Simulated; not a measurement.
Reactions of `FCCOC(F)(F)F`.

Computed with an electronic-structure code on PBE0-D4/def2-TZVP structures; ΔE is electronic, products minus reactants. CBS: MP2 limit from def2 TZ/QZ plus the TZ coupled-cluster correction, frozen cores. This one scheme is used for every species, atoms too. DFT in def2-TZVPP. No spin–orbit coupling; open shells (•) take unrestricted orbitals. Spin–orbit coupling would lower the free atoms: a little for C, F, O. Each species was taken in one conformer, which may not be the lowest.

| reaction | CCSD(T)/CBS(def2) (kcal/mol) |
| --- | --- |
| `FCCOC(F)(F)F` + H–F → `FCCF` + `OC(F)(F)F` | ? |
| `FCCOC(F)(F)F` → `FCOC(F)(F)F` + `[CH2]` (triplet) | ? |
| `FCCOC(F)(F)F` + H₂ → `CCOC(F)(F)F` + H–F | -28.5 |
| `FCCOC(F)(F)F` → `FCOC(F)C(F)F` | 9.6 |
| `FCCOC(F)(F)F` → 3 C• + 4 F• + 4 H• + O• | 1156.2 |
| `FCCOC(F)(F)F` → `OCC(F)(F)C(F)F` | ? |
| `FCCOC(F)(F)F` + CH₄ → `CCOC(F)(F)F` + fluoromethane | 1.4 |
| `FCCOC(F)(F)F` + H–F → `FCOC(F)(F)F` + fluoromethane | 10.1 |
| `FCCOC(F)(F)F` + `CC(O)F` → `CC(F)OCCF` + `OC(F)(F)F` | -1.3 |
| `FCCOC(F)(F)F` → `F[C](F)F`• + `[O]CCF`• | 109.7 |

Task: Fill in the missing values. (Estimate.)

Result: the program gave: `FCCOC(F)(F)F` + H–F → `FCCF` + `OC(F)(F)F`: +1.7 kcal/mol; `FCCOC(F)(F)F` → `FCOC(F)(F)F` + `[CH2]` (triplet): +100.4 kcal/mol; `FCCOC(F)(F)F` → `OCC(F)(F)C(F)F`: +4.3 kcal/mol.

Largest T1 diagnostic: 0.016, for `[O]CCF`•.

Wall-clock times of runs on species here: PBE0-D4/def2-TZVP vibrational analysis (13 runs), 0.15 s to 3.9 min each. They ran on 2 to 4 threads of various AMD EPYC, Arm Neoverse and Intel Xeon processors (where recorded), plus one NVIDIA H100 GPU for 2 of the runs. Some shared hosts and GPUs; development build.
